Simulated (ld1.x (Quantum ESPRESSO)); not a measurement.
# Ra (Z = 88): variants of one TM potential

Base potential:

- Element: Ra
- Generator: ld1.x (Quantum ESPRESSO) 7.5
- Type: norm-conserving Troullier–Martins (Kleinman–Bylander form)
- Functional: PBE
- Relativity: scalar-relativistic
- Frozen core: [Xe] 4f14 5d10 6s2
- Valence charge: 8
- Reference configuration: 6p6 6d0 7s2 7p0
- Partial waves: 7s (bound): rc 4.20 bohr; 6p (bound): rc 2.90 bohr; 6d (bound, empty): rc 3.70 bohr
- Local potential: all-electron potential smoothed inside 3.40 bohr (lloc = -1)
- Core correction: Bessel-smoothed model core inside 2.85 bohr

Cutoffs, loose and tight: the cutoffs (Ry, on a coarse ladder) from which the occupation-weighted sum of valence levels, in a spherical-Bessel basis at the reference potential, stays within 10 and 1 mRy of its value at 400 Ry. They do not see the model core or the augmentation charge, which bear on the density cutoff. Test errors are all-electron minus pseudo excitation energies from the reference, over the configurations 6p6 6d0 7s1 7p0; 6p6 6d0 7s0 7p0; 6p6 6d0 7s1.5 7p0; 6p5 6d0 7s2 7p0; 6p6 6d0.5 7s1.5 7p0; 6p6 6d0 7s0 7p1; 6p6 6d0 7s1 7p1. A dash means not determined; rows that change the core or the reference have their own tests. The largest error is taken over the tests solved by every variant that gives reliable tests at all: 6p6 6d0 7s0 7p0; 6p6 6d0 7s0 7p1; 6p6 6d0 7s1 7p0; 6p6 6d0 7s1 7p1; 6p6 6d0 7s1.5 7p0; 6p6 6d0.5 7s1.5 7p0.

A true bound ghost makes a file unfit for plane-wave use even where its test errors are small: the radial tests pick states by their node count and pass the ghost by. Where a test does run into it, the solver fails or the error is huge.

| change | outcome | cutoff, loose | cutoff, tight | bound ghosts | largest test error (meV) |
| --- | --- | --- | --- | --- | --- |
| base | generated | 15 Ry | 18 Ry | s | +152 |
| wave 6p (bound): rc 2.90 bohr becomes 6p (bound): rc 2.00 bohr | generated | 35 Ry | 45 Ry | s | +141 |
| wave 6p (bound): rc 2.90 bohr becomes 6p (bound): rc 2.64 bohr | generated | 15 Ry | 30 Ry | s | +148 |
| wave 6p (bound): rc 2.90 bohr becomes 6p (bound): rc 2.92 bohr | generated | 15 Ry | 18 Ry | s | +152 |
| wave 6p (bound): rc 2.90 bohr becomes 6p (bound): rc 3.24 bohr | generated | 8 Ry | 15 Ry | s | +158 |
| wave 6p (bound): rc 2.90 bohr becomes 6p (bound): rc 3.66 bohr | generated | 8 Ry | 10 Ry | s | +166 |
| wave 6p (bound): rc 2.90 bohr becomes 6p (bound): rc 4.02 bohr | generated | 8 Ry | 10 Ry | s | +167 |
| wave 6p (bound): rc 2.90 bohr becomes 6p (bound): rc 4.26 bohr | generated | 8 Ry | 10 Ry | s | +166 |

(1) What comes out with this change to the base: wave 6p (bound): rc 2.90 bohr becomes 6p (bound): rc 2.26 bohr?

## Answers

(1) outcome: generated; cutoff, loose: 25 Ry; cutoff, tight: 40 Ry; bound ghosts: s; largest test error (meV): +143.

Reading the sweep of the p radius (base included, trends over the rows without a ghost): Bound ghosts are found at 2, 2.26, 2.64, 2.9, 2.92, 3.24, 3.66, 4.02, 4.26 bohr. Every judged row has one, so this setting neither creates nor removes them.

Timing: 9 timed runs behind this took 2.6 to 3.9 s of wall time each (median 2.7 s), on one thread (processor not recorded).
